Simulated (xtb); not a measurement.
xtb input (GFN2-xTB):

```bash
xtb mol.xyz --gfn 2 --sp --chrg 1 --uhf 1
```
mol.xyz:
```
11

C     -1.85426733     0.16959933     0.15915329
C     -0.42817483    -0.14043422    -0.20349939
O     -0.07230831    -0.83387966    -1.12113626
O      0.42913392     0.46702689     0.64298674
C      1.82311297     0.23895862     0.38704490
H     -2.52230582    -0.33652117    -0.53162408
H     -2.02171473     1.24668551     0.11879386
H     -2.05722758    -0.15398592     1.18076024
H      2.09237989     0.59834537    -0.60548024
H      2.35607642     0.79512628     1.15308032
H      2.05416205    -0.82357041     0.45347323
```

Output:

```
           -------------------------------------------------
          |                Calculation Setup                |
           -------------------------------------------------

           -------------------------------------------------
          |                 G F N 2 - x T B                 |
           -------------------------------------------------

        Reference                      10.1021/acs.jctc.8b01176
      * Hamiltonian:
        H0-scaling (s, p, d)           1.850000    2.230000    2.230000
        zeta-weighting                 0.500000
      * Dispersion:
        s8                             2.700000
        a1                             0.520000
        a2                             5.000000
        s9                             5.000000
      * Repulsion:
        kExp                           1.500000    1.000000
        rExp                           1.000000
      * Coulomb:
        alpha                          2.000000
        third order                    shell-resolved
        anisotropic                    true
        a3                             3.000000
        a5                             4.000000
        cn-shift                       1.200000
        cn-exp                         4.000000
        max-rad                        5.000000

          ...................................................
          :                      SETUP                      :
          :.................................................:
          :  # basis functions                  26          :
          :  # atomic orbitals                  26          :
          :  # shells                           16          :
          :  # electrons                        29          :
          :  max. iterations                   250          :
          :  Hamiltonian                  GFN2-xTB          :
          :  restarted?                      false          :
          :  GBSA solvation                  false          :
          :  PC potential                    false          :
          :  electronic temp.          300.0000000     K    :
          :  accuracy                    1.0000000          :
          :  -> integral cutoff          0.2500000E+02      :
          :  -> integral neglect         0.1000000E-07      :
          :  -> SCF convergence          0.1000000E-05 Eh   :
          :  -> wf. convergence          0.1000000E-03 e    :
          :  Broyden damping             0.4000000          :
          :  net charge                          1          :
          :  unpaired electrons                  1          :
          ...................................................

 iter      E             dE          RMSdq      gap      omega  full diag
   1    -17.1900228 -0.171900E+02  0.447E+00    6.01       0.0  T
   2    -17.1596397  0.303832E-01  0.328E+00    4.66       1.0  T
   3    -17.1975212 -0.378815E-01  0.275E+00    5.19       1.0  T
   4    -17.2235749 -0.260537E-01  0.141E+00    5.38       1.0  T
   5    -17.2165858  0.698906E-02  0.133E+00    5.18       1.0  T
   6    -17.2262195 -0.963362E-02  0.107E+00    5.24       1.0  T
   7    -17.2346106 -0.839113E-02  0.586E-01    5.26       1.0  T
   8    -17.2366335 -0.202290E-02  0.369E-01    5.25       1.0  T
   9    -17.2369028 -0.269308E-03  0.332E-01    5.25       1.0  T
  10    -17.2376036 -0.700852E-03  0.194E-01    5.25       1.0  T
  11    -17.2380031 -0.399415E-03  0.346E-02    5.25       1.0  T
  12    -17.2380152 -0.121238E-04  0.745E-03    5.25       4.0  T
  13    -17.2380157 -0.536663E-06  0.234E-03    5.25      12.9  T
  14    -17.2380157  0.580654E-07  0.321E-03    5.25       9.4  T
  15    -17.2380158 -0.108947E-06  0.805E-04    5.25      37.5  T
  16    -17.2380158 -0.666881E-08  0.413E-05    5.25     729.8  T

   *** convergence criteria satisfied after 16 iterations ***

         #    Occupation            Energy/Eh            Energy/eV
      -------------------------------------------------------------
         1        2.0000           -0.9978523             -27.1529
       ...           ...                  ...                  ...
         9        2.0000           -0.7605738             -20.6963
        10        2.0000           -0.7453347             -20.2816
        11        2.0000           -0.7032480             -19.1364
        12        2.0000           -0.7031836             -19.1346
        13        2.0000           -0.6920589             -18.8319
        14        1.6895           -0.6788469             -18.4724
        15        1.3105           -0.6773310             -18.4311 (HOMO)
        16                         -0.4844563             -13.1827 (LUMO)
        17                         -0.2306609              -6.2766
        18                         -0.1030101              -2.8030
        19                         -0.0678203              -1.8455
        20                         -0.0551720              -1.5013
       ...                                ...                  ...
        26                          0.3897367              10.6053
      -------------------------------------------------------------
                  HL-Gap            0.1928747 Eh            5.2484 eV
             Fermi-level           -0.6294913 Eh          -17.1293 eV

 SCC (total)                   0 d,  0 h,  0 min,  0.009 sec
 SCC setup                      ...        0 min,  0.000 sec (  1.645%)
 Dispersion                     ...        0 min,  0.000 sec (  0.977%)
 classical contributions        ...        0 min,  0.000 sec (  0.387%)
 integral evaluation            ...        0 min,  0.001 sec ( 10.785%)
 iterations                     ...        0 min,  0.005 sec ( 60.901%)
 molecular gradient             ...        0 min,  0.002 sec ( 23.649%)
 printout                       ...        0 min,  0.000 sec (  1.442%)

         :::::::::::::::::::::::::::::::::::::::::::::::::::::
         ::                     SUMMARY                     ::
         :::::::::::::::::::::::::::::::::::::::::::::::::::::
         :: total energy             -17.063721025773 Eh    ::
         :: gradient norm              0.045066120433 Eh/a0 ::
         :: HOMO-LUMO gap              5.248388445542 eV    ::
         ::.................................................::
         :: SCC energy               -17.238013600798 Eh    ::
         :: -> isotropic ES            0.124857426245 Eh    ::
         :: -> anisotropic ES         -0.006562982276 Eh    ::
         :: -> anisotropic XC          0.004897681175 Eh    ::
         :: -> dispersion             -0.003881214437 Eh    ::
         :: repulsion energy           0.174292575025 Eh    ::
         :: add. restraining           0.000000000000 Eh    ::
         :: total charge               1.000000000000 e     ::
         :::::::::::::::::::::::::::::::::::::::::::::::::::::

           -------------------------------------------------
          |                Property Printout                |
           -------------------------------------------------

    * Orbital Energies and Occupations

         #    Occupation            Energy/Eh            Energy/eV
      -------------------------------------------------------------
         1        2.0000           -0.9978523             -27.1529
       ...           ...                  ...                  ...
         3        2.0000           -0.9212478             -25.0684
         4        2.0000           -0.8658364             -23.5606
         5        2.0000           -0.8458233             -23.0160
         6        2.0000           -0.8404956             -22.8710
         7        2.0000           -0.8053056             -21.9135
         8        2.0000           -0.7813214             -21.2608
         9        2.0000           -0.7605738             -20.6963
        10        2.0000           -0.7453347             -20.2816
        11        2.0000           -0.7032480             -19.1364
        12        2.0000           -0.7031836             -19.1346
        13        2.0000           -0.6920589             -18.8319
        14        1.6895           -0.6788469             -18.4724
        15        1.3105           -0.6773310             -18.4311 (HOMO)
        16                         -0.4844563             -13.1827 (LUMO)
        17                         -0.2306609              -6.2766
        18                         -0.1030101              -2.8030
        19                         -0.0678203              -1.8455
        20                         -0.0551720              -1.5013
        21                         -0.0434979              -1.1836
        22                         -0.0113762              -0.3096
        23                          0.0000288               0.0008
        24                          0.0132374               0.3602
        25                          0.0494404               1.3453
        26                          0.3897367              10.6053
      -------------------------------------------------------------
                  HL-Gap            0.1928747 Eh            5.2484 eV
             Fermi-level           -0.6294913 Eh          -17.1293 eV

     #   Z          covCN         q      C6AA      α(0)
     1   6 C        3.752    -0.137    23.192     6.868
     2   6 C        2.714     0.387    20.447     7.402
     3   8 O        0.856    -0.157    17.383     5.590
     4   8 O        1.702    -0.129    16.255     5.443
     5   6 C        3.650     0.001    20.879     6.564
     6   1 H        0.925     0.154     1.364     1.826
     7   1 H        0.924     0.180     1.205     1.717
     8   1 H        0.924     0.180     1.206     1.717
     9   1 H        0.925     0.171     1.257     1.753
    10   1 H        0.925     0.177     1.221     1.728
    11   1 H        0.925     0.171     1.257     1.753

 Mol. C6AA /au·bohr⁶  :        825.635988
 Mol. C8AA /au·bohr⁸  :      18116.837831
 Mol. α(0) /au        :         42.361685

Wiberg/Mayer (AO) data.
largest (>0.10) Wiberg bond orders for each atom

 ---------------------------------------------------------------------------
     #   Z sym  total        # sym  WBO       # sym  WBO       # sym  WBO
 ---------------------------------------------------------------------------
     1   6 C    3.790 --     6 H    0.962     2 C    0.900     8 H    0.893
                             7 H    0.892
     2   6 C    3.877 --     3 O    1.778     4 O    1.129     1 C    0.900
     3   8 O    2.111 --     2 C    1.778     4 O    0.138
     4   8 O    2.307 --     2 C    1.129     5 C    0.985     3 O    0.138
     5   6 C    3.734 --     4 O    0.985    10 H    0.915    11 H    0.885
                             9 H    0.885
     6   1 H    0.975 --     1 C    0.962
     7   1 H    0.949 --     1 C    0.892
     8   1 H    0.949 --     1 C    0.893
     9   1 H    0.906 --     5 C    0.885
    10   1 H    0.953 --     5 C    0.915
    11   1 H    0.906 --     5 C    0.885
 ---------------------------------------------------------------------------

Topologies differ in total number of bonds
Writing topology from bond orders to xtbtopo.mol

molecular dipole:
                 x           y           z       tot (Debye)
 q only:        0.096       0.455       0.612
   full:        0.085       0.468       0.627       2.000
molecular quadrupole (traceless):
                xx          xy          yy          xz          yz          zz
 q only:       14.610       0.120      -7.131       0.950      -0.643      -7.479
  q+dip:       13.051       0.140      -6.020       0.853      -1.747      -7.031
   full:       13.744       0.174      -6.221       0.917      -2.242      -7.523

           -------------------------------------------------
          | TOTAL ENERGY              -17.063721025773 Eh   |
          | GRADIENT NORM               0.045066120433 Eh/α |
Note: The following floating-point exceptions are signalling: IEEE_UNDERFLOW_FLAG IEEE_DENORMAL
normal termination of xtb
          | HOMO-LUMO GAP               5.248388445542 eV   |
           -------------------------------------------------

------------------------------------------------------------------------
------------------------------------------------------------------------
 total:
 SCF:
```
